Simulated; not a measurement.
Reactions of CH6BClOSi, SMILES `OB(Cl)C[SiH3]`.

Isolated molecules relaxed with PBE0-D4/def2-TZVP; ΔE leaves out vibrations. CBS: MP2 limit from def2 TZ/QZ plus the TZ coupled-cluster correction, frozen cores. This one scheme is used for every species. DFT in def2-TZVPP. B3LYP here is the variant with VWN-RPA as its local correlation; programs differ in this. For Ga outer-core shells are correlated without core-valence functions, which leaves a few kJ/mol of doubt a bond. Scalar relativity is left out up to krypton. One conformer a species, not always the lowest.

```tsv
reaction	CCSD(T)/CBS(def2) (kJ/mol)
`OB(Cl)C[SiH3]` + `C[O][GaH2]` → `COB(O)Cl` + `[SiH3][CH2][GaH2]`	-42
`OB(Cl)C[SiH3]` + H–F → `FB(Cl)C[SiH3]` + H₂O	-3
`OB(Cl)C[SiH3]` → `CB(Cl)O[SiH3]`	-79
`OB(Cl)C[SiH3]` → `BOC[SiH2]Cl`	?
`OB(Cl)C[SiH3]` + `C/N=C/Cl` → `OBC[SiH3]` + `CN=C(Cl)Cl`	?
`OB(Cl)C[SiH3]` + `[AlH2][O][SiH3]` → `OB([SiH3])Cl` + `[AlH2][O]C[SiH3]`	264
`OB(Cl)C[SiH3]` + `C=C(F)C[SiH3]` → `C=C([SiH3])C[SiH3]` + `OB(Cl)CF`	?
`OB(Cl)C[SiH3]` → `COB([SiH3])Cl`	129
`OB(Cl)C[SiH3]` + H₂ → `OBC[SiH3]` + HCl	78
`OB(Cl)C[SiH3]` + `FB1CN1` → `[SiH3]B1CN1` + `OB(Cl)CF`	239
```

(1) Fill in the missing values. (An estimate is asked.)

Largest T1 diagnostic: 0.015, for `C[O][GaH2]`.

Results:

(1) The calculation gave: `OB(Cl)C[SiH3]` → `BOC[SiH2]Cl`: +126.2 kJ/mol; `OB(Cl)C[SiH3]` + `C/N=C/Cl` → `OBC[SiH3]` + `CN=C(Cl)Cl`: +154.1 kJ/mol; `OB(Cl)C[SiH3]` + `C=C(F)C[SiH3]` → `C=C([SiH3])C[SiH3]` + `OB(Cl)CF`: +71.9 kJ/mol.

Wall times of runs on species here (2 to 15 atoms): PBE0-D4/def2-TZVPP single point (23 runs), 0.05 to 5.5 s each; PBE0-D4/def2-TZVP vibrational analysis (18 runs), 0.15 s to 4.7 min each. They ran on 2 to 4 threads of various AMD EPYC, Arm Neoverse and Intel Xeon processors (where recorded). Some hosts were shared, and the program was a development build.
